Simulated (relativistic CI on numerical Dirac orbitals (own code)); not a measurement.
A reference radial Dirac CI calculation of Pa gave the lowest total energy -27212.83476 Ha in 36 SCF steps, from this input:

```
atom Pa  Z=91  charge=0  electrons=91
nucleus A=231  rms_radius_fm=5.6995
hamiltonian dirac-coulomb  breit=on  qed=on  c_scale=1
orbitals kli  potential=per-configuration
slater_scale 1
correlation none
mixing on
grid step=0.0125 r_max=323.6
scf mixing=0.4 start=green max_iterations=150 tolerance=2e-08 node_fill=0.05
configurations
  [Rn] 5f2 6d 7s2
  [Rn] 5f 6d2 7s2
end
```

One setting was then changed, and the output read:

```
SCF 1: [Rn] 5f2 6d 7s2
 iter      energy (Ha)   residual   last orbital (Ha)
    1    -27259.547733   1.81e+00     -0.18497
    2    -27270.958923   7.84e-01     -0.19107
    3    -27273.308685   5.43e-01     -0.30787
    4    -27274.067869   2.03e-01     -0.30666
    5    -27274.171363   5.80e-02     -0.27851
    6    -27274.176207   4.37e-02     -0.27580
    7    -27274.176039   4.25e-02     -0.27795
    8    -27274.175556   3.71e-02     -0.28984
    9    -27274.175830   1.96e-02     -0.31631
   10    -27274.175821   1.96e-02     -0.31649
   11    -27274.176307   3.86e-03     -0.33569
   12    -27274.176312   2.97e-03     -0.33708
   13    -27274.176280   1.10e-04     -0.34170
   14    -27274.176280   5.99e-05     -0.34174
   15    -27274.176287   2.31e-06     -0.34172
   16    -27274.176287   1.16e-06     -0.34172
   17    -27274.176287   9.36e-07     -0.34172
   18    -27274.176287   1.20e-07     -0.34172
   19    -27274.176287   7.77e-08     -0.34172
   20    -27274.176287   2.12e-08     -0.34172
error: SCF of 1s2 2s2 2p6 3s2 3p6 3d10 4s2 4p6 4d10 4f14 5s2 5p6 5d10 5f2 6s2 6p6 6d 7s2 did not converge
end: not converged
```

(1) Which setting was changed?
A. charge
B. configuration list
C. end of the grid
D. iteration limit

Answers

(1) D. The iteration limit 20.
